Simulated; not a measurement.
The same ligand exchange along the group Sc, Y.

Gas-phase electronic energies from the program, PBE0-D4/def2-TZVP geometries. CBS: MP2 limit from def2 TZ/QZ plus the TZ coupled-cluster correction, frozen cores. This one scheme is used for every species. DFT in def2-TZVPP. B3LYP here is the variant with VWN-RPA as its local correlation; programs differ in this. Elements past krypton have def2 core potentials. For Sc, Y outer-core shells are correlated without core-valence functions, which leaves a few kJ/mol of doubt a bond. Scalar relativity is left out up to krypton.

| reaction | revPBE-D4 (kJ/mol) | B3LYP-D4 (kJ/mol) | CCSD/CBS(def2) (kJ/mol) | PBE0-D4 (kJ/mol) |
| --- | --- | --- | --- | --- |
| `[CH3][Sc]([F])[F]` + H–F → `[F][Sc]([F])[F]` + CH₄ | -252 | -257 | -240 | -248 |
| `[CH3][Y]([F])[F]` + H–F → `[F][Y]([F])[F]` + CH₄ | -256 | -265 | -256 | -254 |

Question: Give the CCSD(T)/CBS values in the same order. (Estimate.)

Answer: The calculation gave: -240, -255 kJ/mol.

Largest T1 diagnostic: 0.017, for `[F][Sc]([F])[F]`.

Wall-clock times of runs on species here (2 to 7 atoms): revPBE-D4/def2-TZVPP single point (6 runs), 0.15 to 2 s each; CCSD(T)/def2-TZVPP single point (6 runs), 0.25 to 69 s each. They ran on 2 to 4 threads of Arm Neoverse V2 (where recorded). Some hosts were shared, so the times are rough. The program was a development build.
